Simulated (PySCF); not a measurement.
Gas-phase reaction: MoO₂(OH)₂ + HF → MoO₃ + FO + 3 H

Energies from PySCF (xtb for GFN2), thermal terms from the rigid-rotor harmonic-oscillator model, ideal gas at 1 bar. S°(298 K) at PBE0/def2-TZVP differs from the NASA 1993 table for MoO₃ (+7 J/mol/K); whether the harmonic model or the table's entry is off was not settled. † marks an energy on the PBE0/def2-TZVP geometry and frequencies; other levels use their own. MP2 freezes the core. Open shells (unrestricted): FO (multiplicity 2, electronic degeneracy 4), H (multiplicity 2); the rest are closed-shell singlets. GFN2 has no spin-polarisation term. Spin-orbit splitting is ignored; it lowers the true energy and changes the entropy of FO. Mo: scalar-relativistic def2 core potential, no spin-orbit coupling. No R ln 2 is added for the mirror-image form of MoO₂(OH)₂. MP2 isn't extrapolated to the basis-set limit; its ΔH°(298 K) is 1469.8 kJ in def2-SVP and 1536.8 kJ in def2-TZVPP. The harmonic model lacks anharmonicity and excited electronic states, which grow with temperature; levels with a mode under 35 cm⁻¹ are left out. Strong static correlation: MoO₃. Warning, point group unlike the PBE0 one: MoO₂(OH)₂ (GFN2-xTB).

| level | ΔE electronic, kJ | ΔH°(298 K), kJ | ΔS°(298 K), J/K | ΔG°(1600 K), kJ |
|---|---|---|---|---|
| BLYP/def2-TZVP† | 1533 | 1465 | 341 | 900 |
| GFN2-xTB | 1811 | 1750 | 337 | 1194 |
| M06-2X/def2-TZVP† | 1633 | 1565 | 341 | 1000 |
| MP2/def2-SVP† | 1539 | 1470 | 341 | 905 |
| PBE/def2-SVP | 1509 | 1443 | 337 | 885 |
| PBE0/def2-SVP† | 1561 | 1492 | 341 | 927 |
| PBE0/def2-TZVP | 1575 | 1506 | 341 | 942 |
| LDA/def2-TZVP† | 1694 | 1626 | 341 | 1061 |
ΔH° is lowest at PBE/def2-SVP and highest at GFN2-xTB. No reference value is set beside these.
